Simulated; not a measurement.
The gradient vanishes at this geometry of C4H12Si, reached from a start meant as C4H12Si (point group C1).

```xyz
17

C     -2.1587     1.0206    -0.6211
C      2.0036    -0.1101     0.6384
C      0.4743    -0.2413     0.5786
C      0.0500    -1.6645     0.1860
Si    -0.2742     1.0677    -0.5792
H     -2.5809     1.1844     0.3814
H     -2.5278     0.0540    -0.9934
H     -2.5500     1.8065    -1.2832
H      0.1791     2.4288    -0.1346
H      0.2639     0.8456    -1.9647
H      0.0691    -0.0235     1.5847
H      0.4784    -2.4087     0.8776
H      0.4027    -1.9197    -0.8263
H     -1.0426    -1.7928     0.1994
H      2.4360    -0.8413     1.3413
H      2.3197     0.8924     0.9630
H      2.4575    -0.2979    -0.3478
```
Charge 0, spin multiplicity 1.

### Question
Minimum or saddle, according to PBE/def2-TZVP, restricted?

### Answer
Minimum. Vibrational wavenumbers (cm⁻¹): 63, 138, 150, 214, 219, 265 (the lowest ones). The intended structure (SMILES CC[C@@H](C)[SiH3]) lies 10.6 kcal/mol higher at this level.
